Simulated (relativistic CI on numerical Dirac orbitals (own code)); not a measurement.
**The 18-electron sequence from Cf LXXXI to Lr LXXXVI**

These numbers are calculated, not measured: Dirac-Coulomb-Breit CI, separate exchange-only KLI orbitals for each configuration, QED by a radiative potential, unscaled Slater integrals (own radial code, finite nucleus).

CI space (outside the closed core [Ne]): 3s²3p⁶, 3s²3p⁵3d, 3s3p⁶3d, 3s²3p⁵4s, 3p⁶3d², 3p⁵3d³, 3p⁵3d²4s. Double excitations out of closed p, d and f shells are left out; levels of such configurations are missing from the list, as are those of other unlisted configurations, and high levels can miss mixing partners.

Energies above each ion's lowest level, in eV. Levels are followed by their leading LS label, which can pass from one level to another where the coupling changes.

```tsv
Ion	3s²3p⁶ ¹S0	3s²3p⁵3d ³P°0	3s²3p⁵3d ³P°1	3s²3p⁵3d ³F°3	3s²3p⁵3d ³D°2
Cf LXXXI	0	343.5	361.59	363.69	370.62
Es LXXXII	0	348.21	366.56	368.57	375.63
Fm LXXXIII	0	352.96	371.56	373.47	380.65
Md LXXXIV	?	?	?	?	?
No LXXXV	0	362.51	381.62	383.33	390.78
Lr LXXXVI	0	367.32	386.68	388.29	395.88
```

(1) Fill in the row of Md LXXXIV.

The lowest level keeps the configuration 3s²3p⁶ and J = 0 throughout.

Between Z = 100 and 103 the energy of 3s²3p⁵3d ³P°0 follows a local power law Z^1.3. For orientation: electrostatic splittings inside a shell grow about linearly with the screened charge, excitations that change n as its square, and fine structure as its fourth power; written in Z itself the exponents are larger, since the screened charge grows faster in proportion.

Answers

(1) 3s²3p⁶ ¹S0 0, 3s²3p⁵3d ³P°0 357.72, 3s²3p⁵3d ³P°1 376.58, 3s²3p⁵3d ³F°3 378.39, 3s²3p⁵3d ³D°2 385.71 (eV).

Time and hardware: 6 timed runs behind this took 0.24 to 0.3 s of wall time each (median 0.24 s), on one thread of Intel Xeon Platinum 8375C (Ice Lake). The hosts were shared, so the times are rough.
